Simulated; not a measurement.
Values are calculated unless marked as measured or tabulated.
Te IV, 49 electrons, occupied as [Kr] 4d10 5s1 5p1 5d1 (not the ground configuration). Code: a radial shooting solver on a logarithmic mesh with Libxc functionals. Model: non-relativistic Kohn-Sham, LDA (Slater exchange, Perdew-Wang correlation), spin-polarised, spherical densities, point nucleus; open shells are filled with parallel spins first (spin-orbit coupling, left out, can overturn this in heavy ions); relativity is left out, which matters for an element this heavy.

Unscreened Slater integrals over Kohn-Sham orbitals (eV). They are taken over the spin-up orbitals.

integral,value
"F0(5d,5d)",8.4069
"F2(5d,5d)",4.5438
"F4(5d,5d)",3.0786
"F0(5d,5p)",9.4133
"F2(5d,5p)",4.7241
"G1(5d,5p)",5.4668
"G3(5d,5p)",3.4422
"F0(5d,5s)",9.7207
"G2(5d,5s)",3.5942
"F0(5d,4d)",10.780
"F2(5d,4d)",2.3125
"F4(5d,4d)",1.0129
"G0(5d,4d)",0.59194
"G2(5d,4d)",0.70162
"G4(5d,4d)",0.56864
"F0(5p,5p)",11.129
"F2(5p,5p)",6.0797
"F0(5p,5s)",11.735
"G1(5p,5s)",8.0214
"F0(5p,4d)",13.793
"F2(5p,4d)",4.0022
"G1(5p,4d)",1.2779
"G3(5p,4d)",1.2014
"F0(5s,5s)",12.491
"F0(5s,4d)",15.223
"G2(5s,4d)",1.8048
"F0(4d,4d)",25.648
"F2(4d,4d)",12.961
"F4(4d,4d)",8.5856

Derived for the open shells (J is the average intra-shell exchange parameter used in DFT+U). 5p: J = F2/5 = 1.216 eV. 5d: Racah B = F2/49 - 5 F4/441 = 0.05783 eV, C = 35 F4/441 = 0.2443 eV, C/B = 4.23, F4/F2 = 0.678, J = (F2 + F4)/14 = 0.5445 eV.

Time and hardware: the run behind this needed 0.27 s of wall time on one thread of Arm Neoverse N1. The host was shared with other jobs, which can slow a run.
